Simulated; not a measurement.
Values are calculated unless marked as measured or tabulated.
Ar3+, 15 electrons, occupied as [Ne] 3s1 3p3 4p1 (not the ground configuration). Code: a radial shooting solver on a logarithmic mesh with Libxc functionals. Model: scalar-relativistic Kohn-Sham, exchange-only PBE, spin-unpolarised, spherical densities, finite nucleus; Fermi nuclear charge, rms radius 3.4274 fm.

Local quantities along the radius. ELF = 1/(1 + alpha^2) is the electron localisation function; alpha = (tau - tau_W)/tau_unif compares the Pauli kinetic energy density with that of the uniform gas. tau is taken from the large components.

```
   r/bohr * ELF (the largest magnitude, 1, reaches the edge; | marks zero)
 0.006963 |                                                      *
 0.009067 |                                                      *
  0.01181 |                                                      *
  0.01537 |                                                      *
  0.01986 |                                                      *
  0.02586 |                                                      *
  0.03367 |                                                      *
  0.04349 |                                                      *
  0.05664 |                                                     *
  0.07375 |                                                *
  0.09526 |                                 *
    0.124 |               *
   0.1615 |              *
   0.2103 |                             *
   0.2717 |                                          *
   0.3538 |                                              *
   0.4606 |                                          *
    0.595 |                  *
   0.7748 |     *
    1.009 |                      *
    1.303 |                                      *
    1.697 |                       *
     2.21 | *
    2.877 |  *
    3.717 |          *
     4.84 |      *
    6.302 |*
    8.141 *
```

On this mesh the ELF has minima near r = 0.14, 0.77, 2.5 bohr, which separate the shells, and maxima near 0.35 (0.86), 1.3 (0.71), 3.7 (0.20).

Self-consistent cycle (total energy in hartree, residual of the potential): 1: -522.318594, 5e+00; 2: -523.155084, 3e+00; 3: -523.626851, 1e-01; 4: -523.627739, 6e-02; 5: -523.627890, 7e-03; 6: -523.627897, 2e-04; 7: -523.627897, 1e-04; 8: -523.627897, 1e-04; 9: -523.627897, 4e-05; 10: -523.627897, 4e-06; 11: -523.627897, 3e-06; 12: -523.627897, 1e-06; 13: -523.627897, 9e-07; 14: -523.627897, 1e-08; 15: -523.627897, 8e-09; 16: -523.627897, 1e-09.

The run behind this needed 0.09 s (wall time) on one thread (processor not recorded).
